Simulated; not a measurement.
The numbers below are computed, except where a source is named.
Exchange energies: the exact (Fock) value of the Kohn-Sham orbitals and density-functional approximations, in hartree. Species: Ra [Rn] 7s2; He+ 1s1; No [Rn] 5f14 7s2; Bi3+ [Hg]. Level of theory: non-relativistic Kohn-Sham, exchange-only B88, spin-polarised, spherical densities, point nucleus (a radial shooting solver on a logarithmic mesh with Libxc functionals). Every spin shell is full or empty, so the densities are truly spherical. Functionals are evaluated on that one density, not self-consistently.

functional        Ra        He+        No      Bi3+
exact       -401.264  -0.620064  -511.660  -365.324
LDA          -386.47   -0.53243   -494.49   -351.61
B88          -401.35   -0.61585   -512.15   -365.52
PBE          -399.76   -0.60840   -510.20   -364.04
PBEsol       -394.16   -0.58179   -503.57   -358.82
PW91         -401.29   -0.61027   -512.07   -365.44
PW86         -399.43   -0.61936   -509.49   -363.82
OPTX         -409.10   -0.61727   -523.03   -372.37
AM05         -387.18   -0.55237   -495.29   -352.31
B86b         -401.09   -0.61430   -511.78   -365.28
G96          -402.99   -0.61850   -514.32   -366.99
TPSS         -399.31   -0.62072   -509.39   -363.70
r2SCAN       -400.31   -0.62073   -510.61   -364.62
MS2          -398.43   -0.62097   -508.39   -362.85
TASK         -394.05   -0.62073   -503.32   -358.77
MVS          -401.36   -0.62080   -511.94   -365.57

Cost: 4 timed runs behind this took 0.03 to 0.24 s of wall time each, on one thread (processor not recorded).
